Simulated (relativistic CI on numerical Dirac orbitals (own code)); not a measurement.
## Energy levels of Db¹⁶⁺

Computed by Dirac-Coulomb-Breit CI, orbitals from a KLI potential per configuration, QED by a radiative potential, unscaled Slater integrals (own radial code, finite nucleus).

Configuration list (outside the closed core [Xe] 4f14): 5d¹⁰5f⁸6s²6p, 5d¹⁰5f⁹6s², 5d¹⁰5f¹⁰6p, 5d¹⁰5f⁸6s²6d, 5d¹⁰5f¹⁰6s, 5d¹⁰5f⁸6s²7s, 5d¹⁰5f⁹6s7s, 5d¹⁰5f⁸6s²7p, 5d⁹5f¹⁰6s². The list is cut by size and lacks configurations that can hold low levels.

```tsv
No.	Configuration	Term	J	E (cm⁻¹)	%	Next component (%)	jj configuration (%)
1	5d¹⁰5f⁸6s²6p	⁶F°	11/2	0.0	25	23 ⁸D°	5f7/2^2 6p1/2 (50)
2	5d¹⁰5f⁸6s²6p	⁶G°	13/2	8400.1	36	19 ⁴H°	5f7/2^2 6p1/2 (55)
3	5d¹⁰5f⁸6s²6p	⁶D°	7/2	8542.3	17	14 ⁴D°	5f7/2^2 6p1/2 (62)
4	5d¹⁰5f⁸6s²6p	⁸F°	9/2	13142.0	16	15 ⁸G°	5f5/2^5 5f7/2^3 6p1/2 (38)
5	5d¹⁰5f⁸6s²6p	⁶F°	9/2	15837.6	18	18 ⁴F°	5f5/2^5 5f7/2^3 6p1/2 (47)
6	5d¹⁰5f⁸6s²6p	⁸G°	3/2	20379.8	16	15 ⁶D°	5f7/2^2 6p1/2 (47)
7	5d¹⁰5f⁸6s²6p	⁸G°	5/2	21204.0	25	18 ⁶F°	5f5/2^5 5f7/2^3 6p1/2 (52)
8	5d¹⁰5f⁸6s²6p	⁶G°	11/2	25322.7	19	14 ⁸G°	5f5/2^5 5f7/2^3 6p1/2 (45)
9	5d¹⁰5f⁸6s²6p	⁴D°	5/2	27412.3	17	16 ⁶D°	5f7/2^2 6p1/2 (43)
10	5d¹⁰5f⁸6s²6p	⁸G°	1/2	28025.3	39	36 ⁶F°	5f5/2^5 5f7/2^3 6p1/2 (46)
11	5d¹⁰5f⁸6s²6p	⁸G°	7/2	29361.2	22	19 ⁶F°	5f5/2^5 5f7/2^3 6p1/2 (60)
12	5d¹⁰5f⁸6s²6p	⁶F°	3/2	35107.8	24	21 ⁸G°	5f5/2^5 5f7/2^3 6p1/2 (57)
13	5d¹⁰5f⁸6s²6p	⁶F°	11/2	35895.6	16	16 ⁸D°	5f5/2^5 5f7/2^3 6p1/2 (58)
14	5d¹⁰5f⁸6s²6p	⁴L°	13/2	36293.7	14	12 ⁴K°	5f5/2^5 5f7/2^3 6p1/2 (52)
15	5d¹⁰5f⁸6s²6p	⁶D°	1/2	37097.3	39	25 ⁸F°	5f5/2^5 5f7/2^3 6p1/2 (44)
16	5d¹⁰5f⁸6s²6p	⁸F°	7/2	40091.0	23	19 ⁶D°	5f5/2^4 5f7/2^4 6p1/2 (54)
17	5d¹⁰5f⁸6s²6p	⁴I°	9/2	43180.0	15	13 ⁴H°	5f5/2^5 5f7/2^3 6p1/2 (59)
18	5d¹⁰5f⁸6s²6p	⁴I°	15/2	46277.5	16	15 ⁴K°	5f5/2^5 5f7/2^3 6p1/2 (90)
19	5d¹⁰5f⁸6s²6p	⁶P°	7/2	46721.2	16	11 ⁶H°	5f5/2^5 5f7/2^3 6p1/2 (64)
20	5d¹⁰5f⁸6s²6p	⁴L°	19/2	47163.5	23	23 ⁶K°	5f5/2^5 5f7/2^3 6p1/2 (80)
21	5d¹⁰5f⁸6s²6p	⁴M°	21/2	47798.7	36	18 ²N°	5f5/2^5 5f7/2^3 6p1/2 (84)
22	5d¹⁰5f⁸6s²6p	⁶I°	11/2	49561.8	14	14 ⁴I°	5f5/2^5 5f7/2^3 6p1/2 (71)
23	5d¹⁰5f⁸6s²6p	⁴H°	13/2	49633.5	17	14 ⁴I°	5f5/2^5 5f7/2^3 6p1/2 (80)
24	5d¹⁰5f⁸6s²6p	⁶L°	17/2	50145.6	16	15 ⁴K°	5f5/2^5 5f7/2^3 6p1/2 (76)
25	5d¹⁰5f⁸6s²6p	⁸F°	3/2	51644.3	22	18 ⁶D°	5f5/2^4 5f7/2^4 6p1/2 (54)
26	5d¹⁰5f⁸6s²6p	⁴G°	9/2	52017.5	15	12 ⁴H°	5f5/2^5 5f7/2^3 6p1/2 (58)
27	5d¹⁰5f⁸6s²6p	⁶F°	9/2	52576.7	15	15 ⁴F°	5f5/2^5 5f7/2^3 6p1/2 (51)
28	5d¹⁰5f⁸6s²6p	⁶H°	5/2	53331.1	29	28 ⁴G°	5f5/2^5 5f7/2^3 6p1/2 (60)
29	5d¹⁰5f⁸6s²6p	⁴H°	7/2	53693.3	19	14 ⁴G°	5f5/2^5 5f7/2^3 6p1/2 (67)
30	5d¹⁰5f⁸6s²6p	⁴I°	15/2	54936.3	25	15 ⁶H°	5f5/2^5 5f7/2^3 6p1/2 (74)
31	5d¹⁰5f⁸6s²6p	⁴I°	13/2	55375.2	14	12 ⁴K°	5f5/2^5 5f7/2^3 6p1/2 (64)
32	5d¹⁰5f⁸6s²6p	⁴G°	5/2	57061.3	14	13 ⁸G°	5f5/2^4 5f7/2^4 6p1/2 (49)
33	5d¹⁰5f⁸6s²6p	⁴H°	11/2	58116.3	15	14 ⁴I°	5f5/2^5 5f7/2^3 6p1/2 (67)
34	5d¹⁰5f⁸6s²6p	⁴G°	11/2	59850.1	18	11 ⁴H°	5f5/2^5 5f7/2^3 6p1/2 (63)
35	5d¹⁰5f⁸6s²6p	⁶D°	5/2	59906.0	24	19 ⁶F°	5f5/2^5 5f7/2^3 6p1/2 (56)
36	5d¹⁰5f⁸6s²6p	⁴L°	19/2	60067.9	28	15 ⁴M°	5f5/2^5 5f7/2^3 6p1/2 (76)
37	5d¹⁰5f⁸6s²6p	⁶F°	7/2	60268.1	19	17 ⁶G°	5f5/2^5 5f7/2^3 6p1/2 (58)
38	5d¹⁰5f⁸6s²6p	⁴G°	9/2	60755.6	15	13 ⁶F°	5f5/2^5 5f7/2^3 6p1/2 (66)
39	5d¹⁰5f⁸6s²6p	⁴K°	17/2	61163.4	25	17 ⁴L°	5f5/2^5 5f7/2^3 6p1/2 (77)
40	5d¹⁰5f⁸6s²6p	⁴G°	5/2	61166.9	16	15 ⁴F°	5f5/2^5 5f7/2^3 6p1/2 (61)
41	5d¹⁰5f⁸6s²6p	⁶P°	3/2	61871.9	23	22 ⁶D°	5f5/2^5 5f7/2^3 6p1/2 (71)
42	5d¹⁰5f⁸6s²6p	⁴K°	15/2	62388.9	18	13 ⁴I°	5f5/2^5 5f7/2^3 6p1/2 (58)
43	5d¹⁰5f⁸6s²6p	⁴H°	11/2	62908.9	19	14 ⁴G°	5f5/2^5 5f7/2^3 6p1/2 (77)
44	5d¹⁰5f⁸6s²6p	⁴H°	13/2	62970.0	17	16 ⁶G°	5f5/2^4 5f7/2^4 6p1/2 (54)
45	5d¹⁰5f⁸6s²6p	²P°	1/2	64158.0	37	22 ⁴D°	5f5/2^4 5f7/2^4 6p1/2 (44)
```

Energies count from the lowest computed level; ° marks odd parity. Filled j subshells are mostly left out of the jj labels.

The mean weight of the leading LS term, summed over parents, in these 45 levels is 21 %, and that of the leading jj configuration (from the same eigenvectors) 60 %, so jj coupling describes them better and the LS labels are nominal.

At this charge energies of transitions that change n are usually good to better than 1 %, and those within a shell (Δn = 0) to a few per cent. Terms inside the open d or f shell come out 10 to 20 % too wide with unscaled integrals.

LS names give the leading component of a level, which can be under half, so a name can repeat, a term be missing and a line seem to break the LS rules.

Cost: the calculation behind this took 22 s on one thread (processor not recorded).
